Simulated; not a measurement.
Input:
A basis named .json is the Basis Set Exchange file of that set.

Input:
```yaml
crystal:
  periodic: [false, false, false]
  atoms:
    - {symbol: Zr, position_ang: [-0.12901265, -0.34696664, -0.23068735]}
    - {symbol: Cl, position_ang: [2.12053874, -0.09767538, -0.39218908]}
    - {symbol: Cl, position_ang: [-0.68304698, -0.61470228, 1.95336255]}
    - {symbol: Cl, position_ang: [-1.13393259, 1.52876977, -1.01837969]}
basis:
  gaussian:
    orbitals: def2-TZVPP
    fitting: {mean_field: def2-universal-jkfit, correlation: def2-TZVPP-RIFIT.json}
total_charge: 1
magnetization: {spin_polarized: false}
correlation: {method: mp2, electrons: outside_noble_gas}
```

Q: Predict the final energy.

A: -1425.69097 Eh (RI-MP2/def2-TZVPP). The basis has 182 functions.

The spin state was set by rule; other spins were not relaxed.
